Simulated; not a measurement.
Reactions of `F[SiH2][InH2]`.

Gas-phase electronic energies from the program, PBE0-D4/def2-TZVP geometries. CBS: MP2 limit from def2 TZ/QZ plus the TZ coupled-cluster correction, frozen cores. This one scheme is used for every species. Functionals use def2-TZVPP. Elements past krypton have def2 core potentials. For Ga, In outer-core shells are correlated without core-valence functions, which leaves a few kJ/mol of doubt a bond. Scalar relativity is left out up to krypton. Each species was taken in one conformer, which may not be the lowest.

```json
{"reaction": "`F[SiH2][InH2]` + HCl → `F[SiH2]Cl` + `[InH3]`", "r2SCAN-D4 (kJ/mol)": "-88"}
{"reaction": "`F[SiH2][InH2]` + `BCN[SiH3]` → `B[SiH2][InH2]` + `FCN[SiH3]`", "r2SCAN-D4 (kJ/mol)": "140"}
{"reaction": "`F[SiH2][InH2]` → `[F][InH2]` + `[SiH2]`", "r2SCAN-D4 (kJ/mol)": "318"}
{"reaction": "`F[SiH2][InH2]` → `[F][InH][SiH3]`", "r2SCAN-D4 (kJ/mol)": "26"}
{"reaction": "`F[SiH2][InH2]` + `C=NO` → `O[SiH2]F` + `C=[N][InH2]`", "r2SCAN-D4 (kJ/mol)": "-246"}
{"reaction": "`F[SiH2][InH2]` + `BC([SiH3])C#C` → `BC([SiH3])[SiH2]F` + `C#[C][InH2]`", "r2SCAN-D4 (kJ/mol)": "-55"}
{"reaction": "`F[SiH2][InH2]` → `[InH3]` + `F[SiH]`", "r2SCAN-D4 (kJ/mol)": "239"}
{"reaction": "`F[SiH2][InH2]` + `CNC[SiH2]Cl` → `F[SiH2]C[SiH2]Cl` + `C[NH][InH2]`", "r2SCAN-D4 (kJ/mol)": "-101"}
{"reaction": "`F[SiH2][InH2]` + `[NH2][GaH][OH]` → `[OH][GaH][NH][InH2]` + `F[SiH3]`", "r2SCAN-D4 (kJ/mol)": "-14"}
{"reaction": "`F[SiH2][InH2]` + `N[SiH2]N` → `N[SiH2][SiH2]F` + `[NH2][InH2]`", "r2SCAN-D4 (kJ/mol)": "70"}
```

Give the CCSD(T)/CBS values in the same order. (Estimate.)

The calculation gave: -85, 155, 300, 28, -268, -67, 222, -109, -26, 67 kJ/mol.

Largest T1 diagnostic: 0.016, for `C[NH][InH2]`.

Wall times of runs on species here (2 to 13 atoms): PBE0-D4/def2-TZVPP single point (26 runs), 0.2 to 4.5 s each; PBE0-D4/def2-TZVP vibrational analysis (24 runs), 0.9 s to 3 min each. They ran on 2 to 4 threads of various AMD EPYC, Arm Neoverse and Intel Xeon processors (where recorded). Some hosts were shared with other jobs. The program was a development build.
